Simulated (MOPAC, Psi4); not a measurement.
PM3 against SAPT0 for weakly bound pairs: interaction energy at the lowest point of the other level's approach curve.

Values in kJ/mol, from MOPAC and Psi4. Where two bases are given, the first is that of PM3. SAPT0 is a level with its own limits. The orientations were chosen at GFN2-xTB, which favours that level's own wells.

```csv
system,basis,PM3,SAPT0,PM3 − SAPT0
C=O.[SiH3][SiH3] singlet,— / jun-cc-pVDZ,11.1,-6.5,17.6
CCl.[SiH3][SiH3] singlet,— / jun-cc-pVDZ,1.8,-5.0,6.8
C1CC1.CCl singlet,— / jun-cc-pVDZ,-2.2,-6.2,3.9
B1NBNBN1.[H][H] singlet,— / jun-cc-pVDZ,0.6,-1.6,2.2
F[Si](F)(F)F.Fc1c(F)c(F)c(F)c(F)c1F singlet,— / jun-cc-pVDZ,7.1,-2.5,9.7
O=S=O.[SiH3][SiH3] singlet,— / jun-cc-pVDZ,0.4,-4.0,4.4
ClCl.[GeH4] singlet,— / jun-cc-pVDZ,1.0,-0.4,1.4
CCl.[CH3][Al]([CH3])[CH3] singlet,— / jun-cc-pVDZ,-2.2,-20.0,17.8
C=C.S=C=S singlet,— / jun-cc-pVDZ,2.4,-3.3,5.6
Br.ClB(Cl)Cl singlet,— / jun-cc-pVDZ,-4.7,-3.2,-1.6
```

The mean difference from SAPT0 is 6.8 kJ/mol (median 5.0) and the mean absolute one 7.1 kJ/mol (median 5.0); PM3 lies above in 9 and below in 1 of 10 cases. It is closest for ClCl.[GeH4] singlet (1.4), Br.ClB(Cl)Cl singlet (-1.6), B1NBNBN1.[H][H] singlet (2.2) and furthest off for CCl.[CH3][Al]([CH3])[CH3] singlet (17.8), C=O.[SiH3][SiH3] singlet (17.6), F[Si](F)(F)F.Fc1c(F)c(F)c(F)c(F)c1F singlet (9.7).
